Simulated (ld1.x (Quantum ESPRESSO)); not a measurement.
**Building the TM semilocal potential for neptunium (Np) (PBEsol, scalar-relativistic).**

neptunium, norm-conserving Troullier–Martins (semilocal form), made with ld1.x (Quantum ESPRESSO) 7.5 (PBEsol, scalar-relativistic). Core [Rn], reference 5f4 6d1 7s2 7p0. Waves: 7s (bound): rc 2.70 bohr; 7p (bound, empty): rc 3.10 bohr; 5f (bound): rc 1.15 bohr; 6d (bound): rc 2.85 bohr. Local part: the d channel. Core correction: a·sin(br)/r model core inside 0.90 bohr.

All-electron outer shells of the reference configuration (PBEsol, scalar-relativistic, ld1.x):

```json
{"shell": "6s", "level (eV)": "-50.01", "outermost node (bohr)": "0.76", "outermost maximum (bohr)": "1.32"}
{"shell": "6p", "level (eV)": "-24.01", "outermost node (bohr)": "0.87", "outermost maximum (bohr)": "1.58"}
{"shell": "7s", "level (eV)": "-4.34", "outermost node (bohr)": "1.71", "outermost maximum (bohr)": "3.42"}
{"shell": "5f", "level (eV)": "-4.29", "outermost node (bohr)": "0.43", "outermost maximum (bohr)": "1.02"}
{"shell": "6d", "level (eV)": "-2.29", "outermost node (bohr)": "1.05", "outermost maximum (bohr)": "2.35"}
{"shell": "7p", "level (eV)": "-1.11", "outermost node (bohr)": "2.17", "outermost maximum (bohr)": "4.85"}
```

(1) Estimate the cutoffs (Ry, on a coarse ladder) from which the occupation-weighted sum of valence levels, in a spherical-Bessel basis at the reference potential, stays within 10 and 1 mRy of its value at 400 Ry.

(2) Which valence shell sets the plane-wave cutoff?

(3) Tests: 5f4 6d1 7s1 7p0; 5f4 6d1 7s0 7p0; 5f4 6d0 7s0 7p0; 5f3 6d2 7s2 7p0; 5f4 6d0 7s2 7p1; 5f4 6d0 7s2 7p0; 5f4 6d1 7s0 7p2. Which has the largest error in its energy relative to the reference configuration, and how large is it?

## Answers

(1) 140 Ry and 160 Ry.

(2) 5f: its level needs 160 Ry to come within 1 mRy, against 18 Ry for 7s.

(3) 5f4 6d0 7s0 7p0, with -324 meV (all-electron minus pseudo) on +37.41 eV.

The calculation behind this took 1.7 s on one thread (processor not recorded).
